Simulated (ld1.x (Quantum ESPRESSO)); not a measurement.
LDA (PZ) PAW dataset for N (Z = 7), non-relativistic all-electron reference.

nitrogen, PAW, made with ld1.x (Quantum ESPRESSO) 7.5 (LDA (PZ), non-relativistic). Core none, reference 1s2 2s2 2p3. Waves: 1s (bound): rcut 0.35, rcutus 0.40 bohr; 2s (bound): rcut 0.35, rcutus 0.40 bohr; 2p (bound): rcut 1.30, rcutus 1.40 bohr; 2p channel at 0.05 Ry: rcut 1.30, rcutus 1.40 bohr. Local part: all-electron potential smoothed inside 1.05 bohr (lloc = -2). Core correction: none. Augmentation charge: BESSEL, radius 0.30 bohr.

All-electron outer shells of the reference configuration (LDA (PZ), non-relativistic, ld1.x):

```json
{"shell": "1s", "level (eV)": "-381.29", "outermost node (bohr)": "–", "outermost maximum (bohr)": "0.15"}
{"shell": "2s", "level (eV)": "-18.40", "outermost node (bohr)": "0.32", "outermost maximum (bohr)": "1.02"}
{"shell": "2p", "level (eV)": "-7.25", "outermost node (bohr)": "–", "outermost maximum (bohr)": "0.97"}
```

Question: Is the overlap operator S = 1 + Σ q|β⟩⟨β| positive definite (Bessel basis up to 400 Ry)?

Answer: Yes: its lowest eigenvalue is 0.65 (s channel).

Question: Tests: 1s2 2s2 2p2; 1s2 2s2 2p1; 1s2 2s2 2p0; 1s2 2s1 2p4; 1s1 2s2 2p3; 1s2 2s0 2p5; 1s2 2s2 2p3.3. Which has the largest error in its energy relative to the reference configuration, and how large is it?

Answer: 1s1 2s2 2p3, with -633 meV (all-electron minus pseudo) on +416.51 eV.

A Bessel basis up to 400 Ry misses an occupied level by 0.03 Ry, so cutoffs and ghosts were not judged.

The calculation behind this took 1.3 s of wall time on one thread (processor not recorded).
